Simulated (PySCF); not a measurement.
Telling isomers of C$_{8}$H$_{5}$NO apart by NMR

Level of theory: PBE0-D3(BJ)/def2-SVP geometry, shieldings: GIAO PBE0/pcSseg-1, spin–spin couplings from B3LYP/pcJ-1 (spin–dipole term left out of most H,H and C,H couplings), in PySCF 2.14 (a single conformation, no solvent model, non-relativistic Hamiltonian, fast rotation and ring inversion assumed for equivalent nuclei).

References, each an isolated molecule treated in the same way: $^{1}$H (31.27 ppm), $^{13}$C (184.41 ppm) against TMS. Multiplet labels drop J under 1 Hz and among equivalent protons, and merge close values. Unscaled 3J(H,H) run several per cent high. Shifts are as computed. Against solution values, carbons near 30 ppm lie about +2 ppm off and those near 130 ppm about +5 ppm. Of 1309 compounds with measured shifts, 239 miss one by over three times the rms of a fit or turn the order of signals round; such compounds aren't used in these exercises.

(1) Tabulate the signals of `N#CC(=O)c1ccccc1`, `N#Cc1ccc(C=O)cc1` and their relative energies.

(2) What is the quickest way to tell N#CC(=O)c1ccccc1 from N#Cc1ccc(C=O)cc1?

Results:

(1) 
```tsv
SMILES	carbon types	δC	δH	E rel. (kcal/mol)
N#CC(=O)c1ccccc1	3×C 5×CH	171.5, 142.7, 138.2, 137.2, 134.6, 117.8	8.45 (m, 2H), 7.85 (m, 1H), 7.74 (m, 2H)	3.7
N#Cc1ccc(C=O)cc1	3×C 5×CH	193.2, 141.2, 139.7, 135.8, 123.6, 123.3	9.95 (s, 1H), 8.10 (d, 2H), 7.93 (d, 2H)	0.0
```

Energies are electronic energies at PBE0/pcSseg-1 on these geometries, without zero-point or thermal terms, each for the one conformer computed, which needn't be the lowest.

(2) Both give the same number of carbon signals, with the same numbers of each carbon type, so the positions decide. The first has an acyl cyanide carbonyl carbon (C) at 171.5 ppm, the second an aldehyde carbonyl carbon (CH) at 193.2 ppm. In the proton spectra the most deshielded non-exchanging signals are 8.45 (m, 2H) and 9.95 (s, 1H).

Wall times with 15 atoms in the input: PBE0/pcSseg-1 NMR shielding (2 runs), 21 to 24 s each; B3LYP/pcJ-1 indirect spin-spin coupling (2 runs), 45 to 50 s each. They ran on one thread (processor not recorded). This isn't a like-for-like benchmark.
